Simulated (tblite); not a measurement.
C4H5BF2O3.
Atom-mapped SMILES: `[O:1]=[CH:2][O:3][C@@H:4]1[O:5][C@@H:6]1[CH2:7][B:8]([F:9])[F:10]` (hydrogens: H11 on C2; H12 on C4; H13 on C6; H14, H15 on C7)

Computed with GFN2-xTB (tblite), gas phase: L-BFGS steps from a force-field or distance-geometry start until the largest atomic force falls under 0.01 eV/Å.

Step 9: E = -927.3921 eV
```
atom  x, y, z in Å  |  force x, y, z in eV/Å
O1      3.1857    0.7184    0.8790   -0.110  -0.015  -0.068
C2      2.4731    1.0054   -0.0319   -0.023  -0.002  -0.065
O3      1.3417    0.4017   -0.4001   -0.079  -0.056  -0.003
C4      0.9517   -0.7261    0.3346   -0.034  -0.017   0.044
O5      0.5232   -1.8307   -0.3712   -0.014  -0.004   0.069
C6     -0.4559   -1.1471    0.3783   -0.053   0.048   0.003
C7     -1.5809   -0.4719   -0.3882    0.023   0.097   0.050
B8     -1.9091    1.0229    0.0363    0.101  -0.096  -0.059
F9     -1.4245    1.5930    1.1177    0.012   0.000  -0.033
F10    -2.7469    1.7711   -0.6468    0.048  -0.017   0.029
H11     2.6407    1.8389   -0.7302    0.027   0.052   0.011
H12     1.6199   -0.9194    1.1721   -0.028   0.018   0.028
H13    -0.7645   -1.6497    1.2920    0.018  -0.083  -0.025
H14    -1.3577   -0.5492   -1.4576   -0.031   0.118   0.111
H15    -2.5008   -1.0491   -0.2286    0.141  -0.043  -0.093
```

Step 10: E = -927.3955 eV
```
atom  x, y, z in Å  |  force x, y, z in eV/Å
O1      3.1810    0.7158    0.8775   -0.055  -0.004  -0.035
C2      2.4707    1.0046   -0.0340   -0.074  -0.044  -0.052
O3      1.3392    0.3988   -0.4001   -0.073   0.002  -0.038
C4      0.9514   -0.7272    0.3372   -0.038   0.005   0.047
O5      0.5263   -1.8310   -0.3692   -0.081  -0.018   0.063
C6     -0.4574   -1.1481    0.3777    0.016   0.034   0.056
C7     -1.5823   -0.4681   -0.3869    0.078  -0.047   0.039
B8     -1.9052    1.0251    0.0344    0.033  -0.065  -0.002
F9     -1.4235    1.5947    1.1175    0.026   0.004  -0.040
F10    -2.7459    1.7727   -0.6461    0.060  -0.014   0.019
H11     2.6379    1.8381   -0.7304    0.030   0.070  -0.013
H12     1.6228   -0.9146    1.1736   -0.051  -0.004   0.037
H13    -0.7639   -1.6539    1.2925    0.015  -0.049  -0.077
H14    -1.3584   -0.5430   -1.4556   -0.014   0.115   0.078
H15    -2.4971   -1.0557   -0.2328    0.128   0.016  -0.082
```

Step 11: E = -927.3988 eV
```
atom  x, y, z in Å  |  force x, y, z in eV/Å
O1      3.1753    0.7133    0.8752   -0.009  -0.001  -0.007
C2      2.4672    1.0033   -0.0371   -0.103  -0.050  -0.042
O3      1.3354    0.3961   -0.4007   -0.062   0.045  -0.062
C4      0.9502   -0.7282    0.3404   -0.017   0.030   0.038
O5      0.5276   -1.8317   -0.3659   -0.106  -0.032   0.041
C6     -0.4584   -1.1482    0.3783    0.055   0.004   0.094
C7     -1.5820   -0.4650   -0.3847    0.108  -0.141   0.022
B8     -1.9011    1.0258    0.0329   -0.025  -0.028   0.054
F9     -1.4221    1.5962    1.1162    0.054   0.016  -0.017
F10    -2.7434    1.7736   -0.6450    0.052  -0.006  -0.010
H11     2.6359    1.8386   -0.7307    0.018   0.058  -0.025
H12     1.6245   -0.9104    1.1757   -0.066  -0.018   0.042
H13    -0.7631   -1.6590    1.2915   -0.003  -0.024  -0.085
H14    -1.3593   -0.5350   -1.4523    0.024   0.102   0.016
H15    -2.4911   -1.0615   -0.2383    0.080   0.043  -0.058
```

Task: Estimate the geometry and energy of step 12. (The exact step hangs on the optimiser's Hessian estimate; all steps are aligned on step 11, rigid shifts and turns removed.)

Result: E = -927.4021 eV, largest force 0.177 eV/Å
```
atom  x, y, z in Å  |  force x, y, z in eV/Å
O1      3.1687    0.7106    0.8722    0.011   0.002  -0.005
C2      2.4619    1.0013   -0.0411   -0.093  -0.021  -0.027
O3      1.3298    0.3937   -0.4024   -0.041   0.066  -0.059
C4      0.9489   -0.7286    0.3443   -0.005   0.032   0.002
O5      0.5275   -1.8332   -0.3615   -0.078  -0.027   0.022
C6     -0.4587   -1.1482    0.3804    0.076  -0.030   0.094
C7     -1.5795   -0.4636   -0.3817    0.094  -0.150  -0.002
B8     -1.8974    1.0255    0.0324   -0.068   0.013   0.101
F9     -1.4194    1.5983    1.1143    0.079   0.022   0.008
F10    -2.7395    1.7748   -0.6440    0.045  -0.011  -0.036
H11     2.6336    1.8397   -0.7313   -0.005   0.025  -0.026
H12     1.6252   -0.9058    1.1788   -0.072  -0.028   0.041
H13    -0.7624   -1.6650    1.2890   -0.033  -0.014  -0.038
H14    -1.3596   -0.5243   -1.4486    0.078   0.078  -0.047
H15    -2.4833   -1.0672   -0.2454    0.012   0.042  -0.027
```

The energy changes by -0.0033 eV. The first-order estimate −F·Δx gives -0.0046 eV and the mean of the old and new forces, exact on a quadratic surface, -0.0033 eV. The step makes an angle of 60° with the force vector and moves no atom by more than 0.012 Å.

What follows is the cost of the whole relaxation. The run took 0.41 s on one thread, Arm Neoverse V2 (aarch64), shared host with 96 logical CPUs at a one-minute load of 40.
